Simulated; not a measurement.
All-electron atom: Fe V in [Ar] 3d4 (the NIST ground configuration). Method: scalar-relativistic Kohn-Sham, BLYP, spin-unpolarised, spherical densities, finite nucleus; Fermi nuclear charge, rms radius 3.7377 fm; computed with a radial shooting solver on a logarithmic mesh with Libxc functionals.

Local quantities along the radius. ELF = 1/(1 + alpha^2) is the electron localisation function; alpha = (tau - tau_W)/tau_unif compares the Pauli kinetic energy density with that of the uniform gas. tau is taken from the large components.

```
   r/bohr * ELF (the largest magnitude, 1, reaches the edge; | marks zero)
 0.004449 |                                                      *
 0.004976 |                                                      *
  0.00561 |                                                      *
 0.006326 |                                                      *
 0.007132 |                                                      *
 0.008042 |                                                      *
 0.009067 |                                                      *
  0.01014 |                                                      *
  0.01143 |                                                      *
  0.01289 |                                                      *
  0.01454 |                                                      *
  0.01639 |                                                      *
  0.01833 |                                                      *
  0.02067 |                                                      *
   0.0233 |                                                      *
  0.02628 |                                                      *
  0.02963 |                                                     *
  0.03314 |                                                     *
  0.03736 |                                                    *
  0.04212 |                                                   *
   0.0475 |                                                *
  0.05355 |                                           *
   0.0599 |                                    *
  0.06753 |                           *
  0.07614 |                   *
  0.08585 |               *
   0.0968 |               *
   0.1091 |                 *
   0.1221 |                       *
   0.1376 |                              *
   0.1552 |                                     *
    0.175 |                                          *
   0.1973 |                                            *
   0.2207 |                                            *
   0.2488 |                                           *
   0.2805 |                                     *
   0.3163 |                         *
   0.3566 |             *
   0.3989 |        *
   0.4497 |         *
   0.5071 |                 *
   0.5717 |                             *
   0.6446 |                                      *
    0.721 |                                          *
   0.8129 |                                           *
   0.9166 |                                          *
    1.033 |                                       *
    1.165 |                                 *
    1.314 |                        *
    1.469 |               *
    1.657 |       *
    1.868 |  *
    2.106 |*
    2.375 *
    2.656 *
    2.995 *
    3.377 *
```

On this mesh the ELF has minima near r = 0.097, 0.40 bohr, which separate the shells, and maxima near 0.22 (0.83), 0.81 (0.80).

Cost: the calculation behind this took 0.07 s of wall time on one thread (processor not recorded).
